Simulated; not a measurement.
All-electron atom: Sc3+ in [Ar] (the NIST ground configuration). All-electron calculation, scalar-relativistic Kohn-Sham, PBEsol, spin-polarised, spherical densities, point nucleus. Program: a radial shooting solver on a logarithmic mesh with Libxc functionals.

Local quantities along the radius. ELF = 1/(1 + alpha^2) is the electron localisation function; alpha = (tau - tau_W)/tau_unif compares the Pauli kinetic energy density with that of the uniform gas (summed over spins). tau is taken from the large components.

r (bohr)	ELF	alpha
0.002384	1.000	0.01377
0.002688	1.000	0.01386
0.003006	1.000	0.01398
0.003389	1.000	0.01416
0.003821	1.000	0.01440
0.004274	1.000	0.01469
0.004819	1.000	0.01506
0.00539	1.000	0.01549
0.006078	1.000	0.01604
0.006853	1.000	0.01670
0.007665	1.000	0.01744
0.008642	1.000	0.01840
0.009744	1.000	0.01956
0.0109	1.000	0.02088
0.01229	0.999	0.02259
0.01385	0.999	0.02470
0.0155	0.999	0.02714
0.01747	0.999	0.03041
0.01954	0.999	0.03428
0.02204	0.998	0.03960
0.02484	0.998	0.04661
0.02779	0.997	0.05528
0.03133	0.995	0.06785
0.03533	0.993	0.08539
0.03951	0.988	0.1085
0.04455	0.980	0.1441
0.05023	0.963	0.1973
0.05618	0.931	0.2713
0.06335	0.868	0.3907
0.07085	0.764	0.5561
0.07989	0.605	0.8079
0.09007	0.438	1.132
0.1007	0.324	1.444
0.1136	0.267	1.659
0.1281	0.273	1.631
0.1433	0.336	1.405
0.1615	0.459	1.085
0.1807	0.595	0.8245
0.2037	0.719	0.6258
0.2297	0.798	0.5028
0.2569	0.838	0.4400
0.2896	0.851	0.4183
0.3266	0.832	0.4494
0.3653	0.763	0.5574
0.4118	0.580	0.8511
0.4643	0.306	1.506
0.5194	0.146	2.416
0.5856	0.114	2.783
0.655	0.196	2.023
0.7385	0.455	1.094
0.8327	0.728	0.6120
0.9314	0.844	0.4293
1.05	0.885	0.3613
1.184	0.887	0.3562
1.324	0.868	0.3895
1.493	0.820	0.4683
1.684	0.727	0.6129
1.883	0.580	0.8501
2.123	0.367	1.312
2.375	0.180	2.135
2.677	0.060	3.958
3.019	0.015	8.191
3.377	0.003	18.07
3.807	0.000	48.23

On this mesh the ELF has minima near r = 0.11, 0.59 bohr, which separate the shells, and maxima near 0.29 (0.85), 1.2 (0.89).

Timing: the run behind this needed 0.13 s (wall time) on one thread (processor not recorded).
